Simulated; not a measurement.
Compare A (`O[C@@H](F)[Si@H](O)F`) with its isomer B (`CO[Si](O)(F)F`).

Isolated molecules relaxed with PBE0-D4/def2-TZVP; ΔE leaves out vibrations. CCSD(T)/CBS adds triple-zeta CCSD(T) − MP2 to the extrapolated MP2 energy (def2 sets, frozen cores). Functionals use def2-TZVPP. B3LYP here is the variant with VWN-RPA as its local correlation; programs differ in this. Each species was taken in one conformer, which may not be the lowest.

A:

```xyz
10

O    -1.263   -1.229    0.179
C    -0.808   -0.202   -0.628
F    -1.828    0.720   -0.857
Si    0.668    0.699    0.164
O     2.021   -0.198    0.063
F     0.203    0.859    1.689
H    -1.380   -0.894    1.075
H    -0.575   -0.657   -1.596
H     0.977    2.028   -0.389
H     1.985   -1.126    0.300
```

B:

```xyz
10

C     0.268   -1.395   -0.794
O     0.152   -0.562    0.345
Si   -0.344    0.969    0.350
O    -0.167    1.611    1.816
F     0.450    1.782   -0.752
F    -1.864    1.106   -0.042
H     0.779   -2.308   -0.490
H     0.848   -0.909   -1.583
H    -0.720   -1.656   -1.184
H     0.598    1.362    2.335
```

(1) Which is lower in electronic energy at CCSD(T)/CBS, and by how much? (An estimate is asked.)

(2) Give E(B) − E(A) in kcal/mol with PBE0-D4, B3LYP, BLYP-D4, HF/def2-TZVPP, ωB97M-V, r2SCAN-D4, B2PLYP. (Estimate.)

(3) Does the order hold for the free energy at 298.15 K (harmonic terms from PBE0-D4)? (Best estimate.)

Largest T1 diagnostic: 0.012.

Answers

(1) The program gave: B, by 83.1 kcal/mol.

(2) The calculation gave: PBE0-D4 -77.7, B3LYP -79.8, BLYP-D4 -76.3, HF/def2-TZVPP -88.6, ωB97M-V -79.9, r2SCAN-D4 -80.4, B2PLYP -82.1. None reverses the order clearly.

(3) The calculation gave: Yes: G(B) − G(A) = -82.3 kcal/mol, for one conformer each. Modes under 60 cm⁻¹, often nearly free rotors, make the harmonic entropy too high.

From BLYP to BHLYP (50 % exact exchange), in def2-TZVPP and without D4, E(B) − E(A) moves by −8.3 kcal/mol. In def2-TZVPP, CCSD(T) changes the Hartree–Fock value by +6.2 kcal/mol (the triples alone add +1.4 kcal/mol) and MP2 changes it by +3.8 kcal/mol.

Wall times of runs on species here (10 atoms): BLYP-D4/def2-TZVPP single point (2 runs), 1.5 to 1.8 s each; PBE0-D4/def2-TZVPP single point (2 runs), 2.4 to 3 s each; B97M-V/def2-TZVPP single point (2 runs), 5.5 to 8 s each; wB97M-V/def2-TZVPP single point (2 runs), 9 to 11 s each; PBE0-D4/def2-TZVP vibrational analysis (2 runs), 1.9 to 2 min each; CCSD(T)/def2-TZVPP single point (2 runs), 3.2 to 4.1 min each. They ran on 4 threads of Arm Neoverse V1 or Arm Neoverse V2 (where recorded). Some hosts were shared, and the program was a development build.
